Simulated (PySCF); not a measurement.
The same groups moved round the core (silole methyl+methyl+methyl+methyl). Gas-phase values, no solvent. Strings in code marks are SMILES. Quantity: electronic energy of isomers of C8H14Si relative to `CC1=C[Si](C)(C)C=C1C`. Level 1: PBE-D3(BJ)/def2-TZVP // B3LYP-D3(BJ)/def2-SVP (PySCF). Level 2: ωB97X-D3(BJ)/def2-TZVP // B3LYP-D3(BJ)/def2-SVP (PySCF).

| case | level 1 (kcal/mol) | level 2 (kcal/mol) |
|---|---|---|
| `CC1=C[Si](C)(C)C(C)=C1` | 0.1 | 0.7 |
| `CC1=CC=C(C)[Si]1(C)C` | 1.4 | 2.5 |
| `CC1=C(C)[Si](C)(C)C=C1` | 1.4 | withheld |
| `CC1=C[Si@@H](C)C(C)=C1C` | 8.4 | 9.9 |
| `CC1=CC(C)=C(C)[Si@@H]1C` | 8.9 | 10.9 |
| `CC1=C(C)C(C)=C(C)[SiH2]1` | 17.4 | 20.2 |

Fit level 2 = a + b·x to the 5 complete rows by least squares, with x = level 1 in kcal/mol. Give a, b and the rms residual, and predict the withheld value.

Means of the 5 rows: x̄ = 7.24, ȳ = 8.84 kcal/mol. Σ(x − x̄)² = 192.41 and Σ(x − x̄)(y − ȳ) = 215.21, so b = 1.118 and a = ȳ − b·x̄ = 0.75 kcal/mol. The rms residual is 0.18 kcal/mol. At x = 1.4 the line gives 2.3 kcal/mol. The run for `CC1=C(C)[Si](C)(C)C=C1` gave 2.1 kcal/mol, so the line is off by 0.2 kcal/mol, within twice the rms residual.

Codes: PySCF.
